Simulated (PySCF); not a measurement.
Electron correlation in Sb(2+) (antimony, charge +2)

[Kr] 4d10 5s1 5p2, high-spin 4P determinant (an excited configuration). Calculation: PySCF 2.14, in aug-cc-pVQZ-DK3 (9s8p6d3f2g, 102 functions); scalar relativity by spin-free X2C-1e. Frozen: [Kr] 4d10; 3 electrons correlated.

```csv
level,correlation energy (mhartree)
CCSD,-10.90
(T),-0.06
CCSD(T),-10.96
```

Diagnostics: T1 = 0.0020, D1 = 0.0043, largest double amplitude 0.035.

Problem. Is a single reference adequate?

Solution. Yes, within this model without spin-orbit coupling: T1 lies below 0.03 and no double amplitude reaches 0.07.
